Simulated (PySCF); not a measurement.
Cartesian coordinates in Å; atom numbers follow the order of the lines, from 1:
```xyz
15

C    -1.867    0.974   -0.082
S    -1.114   -0.571    0.388
O    -2.119   -1.628    0.340
O    -0.341   -0.322    1.612
C     0.129   -0.881   -0.903
O     1.084    0.094   -0.920
Ge    2.299    0.295    0.419
H    -1.073    1.708   -0.269
H    -2.493    0.813   -0.969
H    -2.480    1.273    0.778
H    -0.408   -0.934   -1.865
H     0.485   -1.898   -0.637
H     2.488   -1.071    1.091
H     1.841    1.406    1.367
H     3.553    0.726   -0.361
```

Geometry: PBE0-D3(BJ)/def2-SVP; GIAO shifts from PySCF 2.14, gas phase, non-relativistic, averaged over equivalent atoms.

At B3LYP/pcSseg-1 (190 basis functions, 53 s wall time on 1 thread of an Arm Neoverse N1, shared host):
```
      atoms  δ (ppm)
         C5     89.1
         C1     39.7
         S2    329.1
      O3/O4    212.0
         O6     18.7
        Ge7    -62.0
H13/H14/H15     5.14
    H11/H12     4.26
  H8/H9/H10     2.50
```

Chemical shifts δ = σref − σ; TMS for ¹³C (179.24 ppm) and ¹H (31.38 ppm); ³³S (485.41 ppm) against CS2; ¹⁷O (334.04 ppm) vs H2O; ⁷³Ge (1291.94 ppm) vs GeMe4, all at this level.

Q: Estimate the result of repeating the calculation with PBE0/pcSseg-1.

A: 
```tsv
atoms	δ at PBE0/pcSseg-1	change
C5	87.0	-2.1
C1	38.9	-0.8
S2	317.7	-11.4
O3/O4	207.1	-4.9
O6	10.1	-8.6
Ge7	-50.0	+12.0
H13/H14/H15	5.17	+0.03
H11/H12	4.24	-0.02
H8/H9/H10	2.50	+0.00
```

Chemical shifts δ = σref − σ; TMS for ¹³C (184.41 ppm) and ¹H (31.27 ppm); ³³S (495.66 ppm) against CS2; ¹⁷O (334.56 ppm) vs H2O; ⁷³Ge (1330.28 ppm) against GeMe4, all at this level.

The largest change is at Ge7 (germanium bonded to O, 3 H). Cost: 190 basis functions, 69 s wall time on 1 thread of an Arm Neoverse N1, shared host.

Relativistic effects, spin–orbit coupling among them, are left out; they matter for Ge and for the light atoms bonded to it. Experimental scales use liquid or dissolved standards, which lie at an offset from isolated H2O (liquid H2O: subtract about 36 ppm).
